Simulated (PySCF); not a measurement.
Species: (Me)2Hf(OSiH2)2O, C2H10HfO3Si2 (singlet state).
Bonds: Hf1–C2, Hf1–C3, Hf1–O4, Hf1–O8, O4–Si5, Si5–O6, O6–Si7, Si7–O8. Hydrogens: H9, H10, H11 on C2; H12, H13, H14 on C3; H15, H16 on Si5; H17, H18 on Si7.

Computed with PySCF 2.14.0, PBE0-D3(BJ)/def2-SVP geometry optimisation, gas phase, def2 core potentials past Kr.

Q: How far are the bound atoms from Hf1?

A: 4 atoms: O8 1.954 Å, O4 1.955 Å, C3 2.224 Å, C2 2.225 Å. The nearest atom not counted as bound is H10, at 2.81 Å (others tie with it).

Q: List the angles at Hf1.

A: 
| angle | degrees | distance of the outer atoms (Å) |
| --- | --- | --- |
| C3–Hf1–O4 | 112.2 | 3.47 |
| C2–Hf1–O8 | 112.1 | 3.47 |
| C2–Hf1–O4 | 111.8 | 3.46 |
| C3–Hf1–O8 | 111.7 | 3.46 |
| C2–Hf1–C3 | 109.0 | 3.62 |
| O4–Hf1–O8 | 99.9 | 2.99 |

Q: What is the shape at Hf1?

A: Distorted tetrahedral: angles from 99.9° to 112.2°; τ4 = (360° − α − β)/141° = 0.96 with α and β the two widest (0 for a square, 1 for a tetrahedron).

Q: What are the other bond lengths?

A: C2–H9 and 5 like bonds 1.106 Å; O4–Si5, Si7–O8 1.666 Å; Si5–O6, O6–Si7 1.663 Å; Si5–H15 and 3 like bonds 1.487 Å.

Q: Give some angles away from the centre.

A: Hf1–O4–Si5 132.3°, O4–Si5–O6 107.9°, Si5–O6–Si7 139.8°.

Q: What are the rotational constants (commonest isotopes, rigid rotor)?

A: A = 1464, B = 656.7, C = 569.4 MHz: an asymmetric top.

Point group: C2 (every atom within 0.08 Å of its image). Charge 0, singlet. Not checked by PBE0-D3(BJ)/def2-SVP frequencies.

Time and hardware: the PBE0-D3(BJ)/def2-SVP geometry optimisation behind this (18 atoms in its input) took 11 min on one thread of Arm Neoverse V1, with a peak memory of 0.83 GiB. The host was shared, so the time is rough.
